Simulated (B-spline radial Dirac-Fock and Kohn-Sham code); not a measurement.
**Energy-loss ionisation edge M2 of Xe**

System: neutral xenon in the configuration [Kr] 4d10 5s2 5p6. Calculated with a radial finite-basis atomic code, using the first Born approximation with generalised oscillator strengths from a Dirac-Hartree-Slater potential (longitudinal and transverse terms; continuum final states only, so no white lines or fine structure). The edge is taken at 1002.1 eV (tabulated value).

Edge shape dσ/dE in barn per eV:

```
E − edge (eV)  80 kV, 10 mrad  80 kV, 50 mrad  80 kV, 100 mrad
            1            1.23            3.61             4.05
            3            1.40            4.11             4.62
            6            1.38            4.31             5.06
           10            1.44            7.16             10.5
           15            1.43            8.41             13.0
           20            1.25            6.12             8.95
           30            1.15            5.12             7.24
           40            1.12            4.77             6.63
           50            1.09            4.53             6.23
           65            1.04            4.27             5.85
           80           0.991            4.07             5.58
          100           0.932            3.84             5.29
          125           0.869            3.60             4.98
          150           0.808            3.39             4.71
          200           0.695            2.99             4.22
          250           0.602            2.65             3.80
          300           0.522            2.35             3.42
```

For the first setting the maximum lies 10 eV above the edge. The intensity 300 eV above the edge is 36 % of the maximum.
